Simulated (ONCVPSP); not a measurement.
## Building the ONCV potential for platinum (Pt) (PW91, fully relativistic).

The input file (ONCVPSP 4.0.1):

```
# ATOM AND REFERENCE CONFIGURATION
# atsym  z   nc   nv     iexc    psfile
  Pt 78.00   12    2  -109134      upf
#
#   n    l    f
    1    0    2.00
    2    0    2.00
    2    1    6.00
    3    0    2.00
    3    1    6.00
    3    2   10.00
    4    0    2.00
    4    1    6.00
    4    2   10.00
    4    3   14.00
    5    0    2.00
    5    1    6.00
    5    2    9.00
    6    0    1.00
#
# PSEUDOPOTENTIAL AND OPTIMIZATION
# lmax
    2
#
#   l,   rc,      ep,       ncon, nbas, qcut
    0    1.90    0.00    5   10    3.00
    1    1.85    0.10    4    7    3.80
    2    1.45    0.00    3    8    7.10
#
# LOCAL POTENTIAL
# lloc, lpopt,  rc(5),   dvloc0
    4    3    1.45    2.00
#
# VANDERBILT-KLEINMAN-BYLANDER PROJECTORs
# l, nproj, debl
    0    2    1.90
    1    2    1.70
    2    2    1.20
#
# MODEL CORE CHARGE
# icmod, fcfact, rcfact
    0    0.00    0.00
#
# LOG DERIVATIVE ANALYSIS
# epsh1, epsh2, depsh
   -2.00    5.00    0.02
#
# OUTPUT GRID
# rlmax, drl
    6.00    0.01
#
# TEST CONFIGURATIONS
# ncnf
    4
# nvcnf
#   n    l    f
    2
    5    2    9.00
    6    0    0.00
#
    2
    5    2    8.00
    6    0    0.00
#
    2
    5    2    7.00
    6    0    0.00
#
    2
    5    2    6.00
    6    0    0.00
#
```

Command:

```bash
oncvpspr.x < Pt.dat > Pt.out
```

Output (shortened: citation, most of the input echo, consistency checks and plot data are left out):

```
ONCVPSP  (Optimized Norm-Conservinng Vanderbilt PSeudopotential)
relativistic version 4.0.1

#   n    l    f        energy (Ha)
    1    0    2.00    -2.8782432D+03
    2    0    2.00    -5.0523265D+02
    2    1    6.00    -4.2062295D+02    -4.8418812D+02
    3    0    2.00    -1.1866308D+02
    3    1    6.00    -9.5256167D+01    -1.0922916D+02
    3    2   10.00    -7.6557513D+01    -7.9568567D+01
    4    0    2.00    -2.5496868D+01
    4    1    6.00    -1.8167899D+01    -2.1496512D+01
    4    2   10.00    -1.1003423D+01    -1.1622237D+01
    4    3   14.00    -2.5159106D+00    -2.6428760D+00
    5    0    2.00    -3.7368845D+00
    5    1    6.00    -1.9123960D+00    -2.4619769D+00
    5    2    9.00    -2.0975891D-01    -2.5861620D-01
    6    0    1.00    -2.1112475D-01

Reference configufation results
  iterations    27
  all-electron total energy (Ha)   -1.84485350D+04

Begin loop to  construct optimized pseudo wave functions
and semi-local pseudopoentials for all angular momenta

   Wellstate for l =  0  n =  7 kap= -1
     eigenvalue =   1.6889
     asymptotic potential =   2.1889
     half-point radius =  3.1082

Calculating optimized projector #   1

 for l=   0

    Fraction of norm inside rc  0.154096
    Optimizing pswf for qcut=   3.01 a_B^-1,  ecut=   4.52 Ha

optimize: ERROR ps0norm > uunorm, code will stop
```

The run stopped because the continuity conditions at rc already need more norm inside rc than the all-electron wave has, so norm conservation cannot be met.

The run took about 0.51 s on one core of a shared server CPU.
